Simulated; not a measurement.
Results of a calculation; reference values are marked as such.
Ho3+, configuration [Xe] 4f10.

Level of theory: Dirac Kohn-Sham, revPBE, spin-unpolarised, spherical densities, finite nucleus; open shells are shared between the two j in proportion to 2j + 1; Fermi nuclear charge, rms radius 5.2022 fm (a radial shooting solver on a logarithmic mesh with Libxc functionals).

Energy parts (eV):
| part | energy |
|---|---|
| total | -343570.08 |
| kinetic | 377966.80 |
| electron-nucleus | -846493.11 |
| Hartree | 132332.91 |
| exchange-correlation | -7376.68 |

Orbitals (lengths in bohr, moments of r in powers of bohr; <r^-3> diverges for s and p1/2):
orbital,occ.,eigenvalue (eV),<r^4>,<r>,<r^-3>,<1/r>,small-component weight
1s1/2,2,-55457.53,9.257e-07,0.02074,-,76.04,6.27e-02
2s1/2,2,-9298.805,0.0001441,0.08754,-,18.25,1.40e-02
2p1/2,2,-8852.196,0.00008844,0.07291,-,18.23,1.40e-02
2p3/2,4,-7995.386,0.0001195,0.08007,11580,15.88,1.29e-02
3s1/2,2,-2102.952,0.005496,0.2294,-,6.675,4.48e-03
3p1/2,2,-1907.467,0.004949,0.2191,-,6.590,4.42e-03
3p3/2,4,-1728.508,0.006194,0.2326,2509,5.993,4.11e-03
3d3/2,4,-1393.298,0.004386,0.2054,425.7,5.876,3.99e-03
3d5/2,6,-1354.204,0.004701,0.2096,373.8,5.729,3.90e-03
4s1/2,2,-441.9723,0.1340,0.5183,-,2.793,1.44e-03
4p1/2,2,-364.2870,0.1508,0.5279,-,2.685,1.36e-03
4p3/2,4,-324.0570,0.1890,0.5587,564.8,2.480,1.24e-03
4d3/2,4,-196.1034,0.2633,0.5883,82.02,2.261,1.07e-03
4d5/2,6,-188.7809,0.2833,0.5992,70.83,2.210,1.04e-03
4f5/2,4.28571,-35.5593,1.651,0.7792,10.69,1.677,6.40e-04
4f7/2,5.71429,-34.5107,1.780,0.7914,10.25,1.654,6.26e-04
5s1/2,2,-79.9441,4.564,1.252,-,1.066,3.04e-04
5p1/2,2,-58.3239,7.308,1.391,-,0.9471,2.45e-04
5p3/2,4,-52.8201,9.434,1.483,76.32,0.8782,2.17e-04
5d3/2,0,-25.1305,41.63,2.083,5.758,0.6132,1.08e-04
5d5/2,0,-24.6277,44.78,2.124,4.930,0.6001,1.04e-04
6s1/2,0,-23.3782,144.0,3.016,-,0.4232,6.09e-05

The highest occupied level is 4f7/2 at -34.511 eV. Summed over all electrons, <r^2> = 33.71 bohr^2, which gives a Langevin (diamagnetic) susceptibility term of -26.7 x 10^-6 cm^3/mol.

The calculation behind this took 0.12 s (wall time) on one thread (processor not recorded).
